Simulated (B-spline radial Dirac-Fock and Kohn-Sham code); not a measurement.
Radiative decay of the 3p3/2 hole in Cf

System: the Cf atom in the configuration 1s2 2s2 2p6 3s2 3p6 3d10 4s2 4p6 4d10 4f14 5s2 5p6 5d10 5f10 6s2 6p6 6d2 (not the ground configuration).

Calculated with a radial atomic solver, using a relativistic independent-particle model: LDA orbitals of the hole state, radiative multipoles to third order, Auger rates from the Coulomb interaction with a continuum orbital, Dirac-Fock energies.

```tsv
line	multipole	energy (eV)	width (meV)	share (%)
M3-M4	E1	640.0	0.183	0.0894
M3-M5	E1	876.8	4.57	2.23
M3-N1	E1	3305.2	32.3	15.8
M3-N2	E2	3496.1	0.119	0.0579
M3-N3	E2	3829.2	0.101	0.0494
M3-N4	E1	4130.1	14.9	7.28
M3-N5	E1	4189.9	110	53.7
M3-N6	E2	4587.9	0.311	0.151
M3-N7	E2	4603.7	1.85	0.902
M3-O1	E1	4704.4	8.57	4.18
M3-O4	E1	4984.9	3.49	1.70
M3-O5	E1	4997.4	26.4	12.9
M3-P1	E1	5066.6	1.71	0.833
M3-O7	E2	5124.4	0.111	0.0542
M3-P4	E1	5126.4	0.0392	0.0191
M3-P5	E1	5126.5	0.269	0.131
```

The listed lines hold 100.0 % of the radiative rate. The radiative width is 0.205 eV in the length form and 0.204 eV in the velocity form; the two differ because the transition energies are not eigenvalue differences of the potential that gave the orbitals.
